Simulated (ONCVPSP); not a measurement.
# Scattering properties, ONCV potential for neptunium (Np)

neptunium (Np), optimised norm-conserving Vanderbilt (ONCV), made with ONCVPSP 4.0.1 (LDA (Perdew-Zunger), scalar-relativistic). Core [Xe] 4f14 5d10, reference 5f4 6s2 6p6 6d1 7s2. Waves: 6s+7s: rc 2.65 bohr, ncon 4, nbas 8, qcut 4 1/bohr, 2 projectors; 6p: rc 1.90 bohr, ncon 4, nbas 9, qcut 4 1/bohr, 2 projectors, debl 1.6 Ha; 6d: rc 2.55 bohr, ncon 3, nbas 7, qcut 4.2 1/bohr, 2 projectors, debl 2.2 Ha; 5f: rc 1.55 bohr, ncon 4, nbas 9, qcut 10.2 1/bohr, 1 projector. Local part: polynomial inside 1.45 bohr (lpopt 5, dvloc0 3 Ha). Core correction: Teter function fitted to the true core (icmod 2), fcfact 0.35.

The phase is arctan(r·R′/R) of the radial function R(r), unwrapped; energies in Ha, scanned from -3 to 5 Ha. A pole is an energy at which the radial function vanishes at the test radius. The pseudo phase is shifted by a multiple of π to meet the all-electron one at the reference energy, and phase errors are pseudo minus all-electron; the curves can meet again beyond the range given. Levels narrower than the energy grid can be missing from the lists of poles.

**Question.** For each channel, where are the poles, and over which energies does the pseudopotential scatter like the atom?

**Answer.**

| channel | radius (bohr) | reference energy (Ha) | poles, all-electron | poles, pseudo | unbroken range about the reference energy with phases within 0.05 rad | phase error 1 Ha above the reference energy (rad) |
| --- | --- | --- | --- | --- | --- | --- |
| s | 2.69 | -0.16 | -1.77, 1.95 | -1.77, 0.38, 2.02 | below 0.3 | -3.128 |
| p | 1.93 | -0.89 | 0.69 | 0.69, 4.84 | below 3.2 | -0.000 |
| d | 2.58 | -0.09 | 0.87 | 0.87, 4.67 | below 4.7 | -0.001 |
| f | 1.57 | -0.16 | 0.97 | 1.01 | below 2.5 | +0.007 |

Note: no bound ghost flagged; GHOST(+) flagged for s at 10.7 eV, p at 134.4 eV.

Phases in the d channel:

```json
{"E (Ha)": "-2.98", "all-electron": "1.371", "pseudo": "1.370"}
{"E (Ha)": "-2.54", "all-electron": "1.347", "pseudo": "1.346"}
{"E (Ha)": "-2.10", "all-electron": "1.314", "pseudo": "1.313"}
{"E (Ha)": "-1.66", "all-electron": "1.262", "pseudo": "1.261"}
{"E (Ha)": "-1.22", "all-electron": "1.167", "pseudo": "1.166"}
{"E (Ha)": "-0.78", "all-electron": "0.928", "pseudo": "0.927"}
{"E (Ha)": "-0.34", "all-electron": "-0.068", "pseudo": "-0.069"}
{"E (Ha)": "0.10", "all-electron": "-1.192", "pseudo": "-1.192"}
{"E (Ha)": "0.54", "all-electron": "-1.471", "pseudo": "-1.472"}
{"E (Ha)": "0.98", "all-electron": "-1.598", "pseudo": "-1.598"}
{"E (Ha)": "1.42", "all-electron": "-1.701", "pseudo": "-1.701"}
{"E (Ha)": "1.86", "all-electron": "-1.844", "pseudo": "-1.844"}
{"E (Ha)": "2.30", "all-electron": "-2.235", "pseudo": "-2.236"}
{"E (Ha)": "2.74", "all-electron": "-3.744", "pseudo": "-3.763"}
{"E (Ha)": "3.18", "all-electron": "-4.369", "pseudo": "-4.383"}
{"E (Ha)": "3.62", "all-electron": "-4.531", "pseudo": "-4.547"}
{"E (Ha)": "4.06", "all-electron": "-4.607", "pseudo": "-4.628"}
{"E (Ha)": "4.50", "all-electron": "-4.654", "pseudo": "-4.688"}
{"E (Ha)": "4.94", "all-electron": "-4.689", "pseudo": "-4.760"}
```

The phases are scanned on a grid, which can step over a narrow ghost, so a range of agreement may be shorter than given.

Timing: the ONCVPSP run behind this took 3.9 s on one thread (processor not recorded). Launch command: `oncvpsp.x < Np.dat > Np.out`.
